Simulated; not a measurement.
Reactions of C3H6Ge (`C#[C][GeH2][CH3]`).

Gas-phase electronic energies from the program, PBE0-D4/def2-TZVP geometries. CCSD(T)/CBS is the MP2 limit (def2-TZVPP, def2-QZVPP) plus CCSD(T) − MP2 in def2-TZVPP, frozen cores. This one scheme is used for every species, atoms too. Open shells (•) are unrestricted, without spin–orbit coupling. Spin–orbit coupling would lower the free atoms: a little for C; clearly for Ge. Bonds to Ge are less sure, by a few kJ/mol each and by 10 to 20 or more in all where they break to atoms, as the def2 sets lack core-valence functions. Scalar relativity is left out up to krypton. One conformer a species, not always the lowest.

(1) Order these by ΔE at CCSD(T)/CBS, lowest first. (Best estimate.)
A. `C#[C][GeH2][CH3]` → acetylene + `[CH3][GeH]`
B. `C#[C][GeH2][CH3]` + H₂S → `[CH3][GeH2][SH]` + acetylene
C. `C#[C][GeH2][CH3]` → 3 C• + Ge• + 6 H•
D. `C#[C][GeH2][CH3]` + `[NH2][Ge][SH]` → `C[S][Ge][NH2]` + `C#[C][GeH3]`
E. `C#[C][GeH2][CH3]` + `N[SiH2]C=O` → `CN[SiH2]C=O` + `C#[C][GeH3]`
F. `C#[C][GeH2][CH3]` + NH₃ → `C#[C][GeH2][NH2]` + CH₄
G. `C#[C][GeH2][CH3]` + HCl → `C#[C][GeH2][Cl]` + CH₄
H. `C#[C][GeH2][CH3]` → `C=C=[CH][GeH3]`

Largest T1 diagnostic: 0.014, for `N[SiH2]C=O`.

Results:

(1) G (-81.6 kJ/mol), B (-26.4 kJ/mol), F (-16.1 kJ/mol), H (+37.5 kJ/mol), D (+50.2 kJ/mol), E (+75.6 kJ/mol), A (+186.0 kJ/mol), C (+3744.1 kJ/mol).

Wall-clock times of runs on species here (2 to 12 atoms): PBE0-D4/def2-TZVPP single point (16 runs), 0.2 to 4.2 s each; PBE0-D4/def2-TZVP vibrational analysis (13 runs), 1.5 s to 2.3 min each. They ran on 2 to 4 threads of various AMD EPYC and Arm Neoverse processors (where recorded). Some hosts were shared, and the program was a development build.
